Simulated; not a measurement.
Basis-set extrapolation for `CCCCSCCCC` (PBE0-D4/def2-TZVP geometry, frozen core, the Gaussian-basis code of the program). Multiplicity 1, RHF reference.

```
                      def2-TZVPP   def2-QZVPP
                 HF  -711.087804  -711.113976
    MP2 correlation    -1.587879    -1.690944
CCSD(T) correlation    -1.759308      not run
```

Energies in hartree. Use E(X) = E(∞) + A·exp(−7.88·√X) for Hartree–Fock and E(X) = E(∞) + B·X^(−2.97) for correlation, with X = 3 and 4, and add CCSD(T) minus MP2 of the smaller set to the MP2 limit.

Problem. What is the CCSD(T) energy at the basis-set limit?

Solution. HF limit: -711.113976 + (-0.026172) × 0.13774 = -711.11758. MP2 limit: -1.690944 + (-0.103065) × 0.74074 = -1.76729. Higher-order term: -1.759308 − (-1.587879) = -0.17143. Total: -713.05630 hartree, 549.2 kJ/mol below CCSD(T)/def2-TZVPP.

Wall-clock times of runs on this molecule (27 atoms): PBE0-D4/def2-TZVPP single point, 12 s; CCSD(T)/def2-TZVPP single point, 2.5 min. They ran on one NVIDIA H100 GPU, with 5 threads of AMD EPYC 7R13. The hosts and some GPUs were shared, and the program was a development build.
